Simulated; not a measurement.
Isolated molecules relaxed with PBE0-D4/def2-TZVP; ΔE leaves out vibrations. CBS: MP2 limit from def2 TZ/QZ plus the TZ coupled-cluster correction, frozen cores. This one scheme is used for every species. Functionals use def2-TZVPP. B3LYP here is the variant with VWN-RPA as its local correlation; programs differ in this. HSE06 is defined as in plane-wave codes. Each species was taken in one conformer, which may not be the lowest.

`CS[SiH2]CF` + `C#CO` → `C#COCF` + `CS[SiH3]`  (substitution at a C–Si bond)

```
             level  ΔE (kJ/mol)  difference from CCSD(T)/CBS
         revPBE-D4         41.2                          0.4
          B3LYP-D4         38.7                         -2.1
        r2SCAN0-D4         37.3                         -3.5
          HSE06-D4         40.0                         -0.8
          BHLYP-D4         35.7                         -5.1
      CAM-B3LYP-D4         36.2                         -4.6
           ωB97X-V         36.3                         -4.5
            B2PLYP         35.0                         -5.8
          PBE-QIDH         36.5                         -4.3
           r2SCANh         36.5                         -4.3
             HSE06         37.5                         -3.3
         CAM-B3LYP         33.4                         -7.4
           LC-ωPBE         39.7                         -1.1
CCSD(T)/def2-TZVPP         35.0                         -5.8
     HF/def2-QZVPP         20.6                        -20.2
     MP2/CBS(def2)         43.3                          2.5
       CCSD(T)/CBS         40.8                            0
```

Largest T1 diagnostic among the species: 0.013.

From BLYP to BHLYP (50 % exact exchange), in def2-TZVPP and without D4, ΔE moves by −3.1 kJ/mol. The D4 term adds +4.4 kJ/mol with B3LYP and +2.6 kJ/mol with PBE0; it sums over pairs of atoms, weighted by their polarisabilities, and B3LYP, whose exchange is more repulsive, gets the larger term. In def2-TZVPP, CCSD(T) changes the Hartree–Fock value by +14.2 kJ/mol (the triples alone add +0.5 kJ/mol) and MP2 changes it by +16.6 kJ/mol.

CCSD(T)/CBS has its own doubt, a few kJ/mol and more with outer-core shells, so smaller differences from it don't rank the levels.

Wall-clock times of runs on species here (5 to 12 atoms): revPBE-D4/def2-TZVPP single point (4 runs), 0.4 to 2.5 s each; PBE0-D4/def2-TZVPP single point (4 runs), 0.45 to 3.9 s each; CAM-B3LYP-D4/def2-TZVPP single point (4 runs), 0.55 to 4.3 s each; wB97X-V/def2-TZVPP single point (4 runs), 1.1 to 9 s each; MP2/def2-QZVPP single point (3 runs), 6.5 to 30 s each; PBE0-D4/def2-TZVP vibrational analysis (4 runs), 10 s to 3.2 min each. They ran on 2 to 4 threads of Arm Neoverse V1 or Arm Neoverse V2. The hosts were shared, so the times are rough. The program was a development build.
